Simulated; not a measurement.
`C[SiH](F)S[SiH3]` → `CS[SiH3]` + `F[SiH]`  (silylene formation by 1,1-elimination)

Isolated molecules relaxed with PBE0-D4/def2-TZVP; ΔE leaves out vibrations. CCSD(T)/CBS adds triple-zeta CCSD(T) − MP2 to the extrapolated MP2 energy (def2 sets, frozen cores). This one scheme is used for every species. DFT in def2-TZVPP. One conformer a species, not always the lowest.

| level | ΔE (eV) | difference from CCSD(T)/CBS |
| --- | --- | --- |
| LDA (SPW92) | 3.75 | 0.22 |
| BLYP-D4 | 3.25 | -0.28 |
| r2SCANh-D4 | 3.78 | 0.25 |
| BHLYP-D4 | 3.61 | 0.08 |
| ωB97X-V | 3.58 | 0.05 |
| ωB97M-V | 3.46 | -0.07 |
| BLYP | 3.01 | -0.52 |
| r2SCAN | 3.73 | 0.20 |
| BHLYP | 3.43 | -0.10 |
| CAM-B3LYP | 3.39 | -0.14 |
| LC-ωPBE | 3.66 | 0.13 |
| MP2/def2-SVP | 3.54 | 0.01 |
| CCSD/def2-SVP | 3.27 | -0.26 |
| HF/def2-TZVPP | 3.33 | -0.20 |
| CCSD(T)/def2-TZVPP | 3.45 | -0.08 |
| HF/CBS(def2) | 3.32 | -0.21 |
| CCSD(T)/CBS | 3.53 | 0 |

Largest T1 diagnostic among the species: 0.015.

At CCSD(T), def2-SVP lies −0.25 eV from the extrapolated value and def2-TZVPP −0.08 eV. In def2-TZVPP, CCSD(T) changes the Hartree–Fock value by +0.12 eV (the triples alone add +0.03 eV) and MP2 changes it by +0.35 eV. From PBE to PBE0 (25 % exact exchange), in def2-TZVPP and without D4, ΔE moves by +0.18 eV.

CCSD(T)/CBS has its own doubt, a few kJ/mol and more with outer-core shells, so smaller differences from it don't rank the levels.

Wall times of runs on species here (3 to 12 atoms): CCSD(T)/def2-SVP single point (3 runs), 0.2 to 4.6 s each; PBE0-D4/def2-TZVP vibrational analysis (3 runs), 3.7 s to 2.7 min each. They ran on 2 to 4 threads of Arm Neoverse V2 (where recorded). Some hosts were shared with other jobs. The program was a development build.
